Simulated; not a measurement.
Question: The table gives one normalised radial function P(r) = r R(r) of Ts in [Rn] 5f14 6d10 7p5 6f2 (r in bohr). All-electron calculation, scalar-relativistic Kohn-Sham, RPBE, spin-polarised, spherical densities, finite nucleus; open shells are filled with parallel spins first (spin-orbit coupling, left out, can overturn this in heavy ions); Fermi nuclear charge, rms radius 6.13 fm (estimated from 0.836 A^(1/3) + 0.57 fm). Program: a radial shooting solver on a logarithmic mesh with Libxc functionals.

| r | P |
|---|---|
| 0.002129 | 0.0003 |
| 0.003051 | 0.0008 |
| 0.004339 | 0.0019 |
| 0.006219 | 0.0047 |
| 0.008842 | 0.0110 |
| 0.01267 | 0.0254 |
| 0.01802 | 0.0548 |
| 0.02583 | 0.1103 |
| 0.03673 | 0.1917 |
| 0.05264 | 0.2716 |
| 0.07485 | 0.2558 |
| 0.1073 | 0.0358 |
| 0.1526 | -0.2925 |
| 0.2187 | -0.3227 |
| 0.3109 | 0.1736 |
| 0.4457 | 0.5479 |
| 0.6337 | 0.0420 |
| 0.9083 | -0.8078 |
| 1.291 | -1.0013 |
| 1.851 | -0.5863 |
| 2.632 | -0.1892 |
| 3.773 | -0.0289 |
| 5.364 | -0.0019 |
| 7.689 | 0.0000 |
| 10.93 | 0.0000 |
| 15.67 | 0.0000 |
| 22.28 | 0.0000 |
| 31.94 | 0.0000 |

Which n and l does it have? It may be an empty orbital.

Answer: n = 6, l = 2: the number of nodes gives n - l - 1 = 3, the rise at small r (about r^(l+1), flatter next to the nucleus through relativity) gives l, and the extent must fit the shell. The curve is that of 6d down; the table hardly tells the two spins apart. 6d down: eigenvalue -43.933 eV, 3 radial nodes at r = 0.112, 0.281, 0.645 bohr, <r> = 1.32 bohr, 90 % of the charge inside 1.92 bohr.

Run time: the calculation behind this took 0.52 s of wall time on one thread of Arm Neoverse V2. The host was shared, so the time is rough.
